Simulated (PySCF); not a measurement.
Geometry (Å), atoms numbered from 1 in this order:
```xyz
25

In   -0.060   -0.110   -0.277
S     0.246   -0.227    2.618
H     0.836   -1.442    2.595
H     1.432    0.420    2.634
C     2.101    0.076   -0.652
C     2.482   -0.035   -2.125
H     2.613   -0.710   -0.069
H     2.444    1.041   -0.240
H     3.570    0.058   -2.290
H     2.178   -1.004   -2.557
H     2.003    0.748   -2.736
C    -1.288    1.706   -0.215
C    -0.727    2.805    0.678
H    -2.307    1.428    0.100
H    -1.382    2.072   -1.253
H    -1.343    3.722    0.663
H    -0.670    2.490    1.735
H     0.292    3.102    0.378
C    -1.004   -2.091   -0.349
C    -2.251   -2.212    0.519
H    -0.248   -2.842   -0.061
H    -1.249   -2.308   -1.403
H    -2.715   -3.213    0.464
H    -2.037   -2.023    1.585
H    -3.026   -1.485    0.227
```

Geometry: PBE0-D3(BJ)/def2-SVP; GIAO absolute shieldings from PySCF 2.14.0 with density-fitted response routines, gas phase, scalar relativity only through the core potential, averaged over equivalent atoms.

At PBE0/pcSseg-1 (def2-TZVP on In) (261 basis functions, 3.2 min wall time on 1 thread of an AMD EPYC, shared host):
| atoms | σ (ppm) |
| --- | --- |
| S2 | 683.2 |
| H3/H4 | 29.72 |
| H9/H10/H11/H16/H17/H18/H23/H24/H25 | 30.09 |
| H7/H8/H14/H15/H21/H22 | 30.80 |
| C6/C13/C20 | 170.1 |
| C5/C12/C19 | 179.0 |

Q: Predict the values at wB97X-D/pcSseg-1 (def2-TZVP on In) on the same geometry.

A: 
```json
{"atoms": "S2", "σ at wB97X-D/pcSseg-1 (def2-TZVP on In)": "679.5", "change": "-3.7"}
{"atoms": "H3/H4", "σ at wB97X-D/pcSseg-1 (def2-TZVP on In)": "29.83", "change": "+0.11"}
{"atoms": "H9/H10/H11/H16/H17/H18/H23/H24/H25", "σ at wB97X-D/pcSseg-1 (def2-TZVP on In)": "30.24", "change": "+0.15"}
{"atoms": "H7/H8/H14/H15/H21/H22", "σ at wB97X-D/pcSseg-1 (def2-TZVP on In)": "30.99", "change": "+0.19"}
{"atoms": "C6/C13/C20", "σ at wB97X-D/pcSseg-1 (def2-TZVP on In)": "170.5", "change": "+0.4"}
{"atoms": "C5/C12/C19", "σ at wB97X-D/pcSseg-1 (def2-TZVP on In)": "181.0", "change": "+2.0"}
```

The largest change is at S2 (sulfur bonded to In, 2 H). Cost: 261 basis functions, 3.4 min wall time on 1 thread of an AMD EPYC, shared host.

In is described by an effective core potential, so it has no shielding of its own here; spin–orbit effects on the atoms bonded to it, which can be large, are absent, and the values of these neighbours are rough.
